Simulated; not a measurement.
Species: the neptunium ion Np73+. Configuration: [Ar] 3d2.

Calculated with a radial shooting solver on a logarithmic mesh with Libxc functionals: non-relativistic Kohn-Sham, TPSS, spin-polarised, spherical densities, point nucleus; open shells are filled with parallel spins first (spin-orbit coupling, left out, can overturn this in heavy ions); meta-GGA in the generalised Kohn-Sham scheme; relativity is left out, which matters for an element this heavy.

Energy parts (hartree):
total: -20198.8909
kinetic: 20197.8717
electron-nucleus: -42223.8655
Hartree: 2049.0998
exchange-correlation: -221.9970

Orbitals (lengths in bohr, moments of r in powers of bohr; <r^-3> diverges for s and p1/2; r(max) is where P^2 peaks):
orbital,occ.,eigenvalue (hartree),<r^-3>,r(max),<r>
1s up,1,-3994.809,-,0.01079,0.01625
1s down,1,-3994.806,-,0.01079,0.01625
2s up,1,-867.2363,-,0.05815,0.06745
2s down,1,-866.6315,-,0.05813,0.06742
2p up,3,-847.9721,29490,0.04501,0.05687
2p down,3,-847.5268,29520,0.04498,0.05685
3s up,1,-350.3075,-,0.1519,0.1594
3s down,1,-349.7843,-,0.1519,0.1595
3p up,3,-342.3452,7661,0.1417,0.1501
3p down,3,-341.7328,7631,0.1418,0.1503
3d up,2,-329.5044,1411,0.1092,0.1287
3d down,0,-328.6588,1409,0.1093,0.1289
4s up,0,-187.6135,-,0.2979,0.2942
4s down,0,-187.4177,-,0.2982,0.2945
4p up,0,-184.0106,2966,0.2902,0.2867
4p down,0,-183.7918,2957,0.2905,0.2870

The highest occupied level is 3d up at -8966.3 eV. The spin density at the nucleus is -9.18 e/bohr^3 (1s -0.89, 2s -35.88, 3s 27.59). The electron density at the nucleus is 5.794e+05 e/bohr^3. Virial ratio -V/T = 2.00005. Summed over all electrons, <r^2> = 0.2864 bohr^2, which gives a Langevin (diamagnetic) susceptibility term of -0.227 x 10^-6 cm^3/mol. The density falls to 0.001 e/bohr^3 at r = 0.49 bohr.

The run behind this took 0.11 s on one thread (processor not recorded).
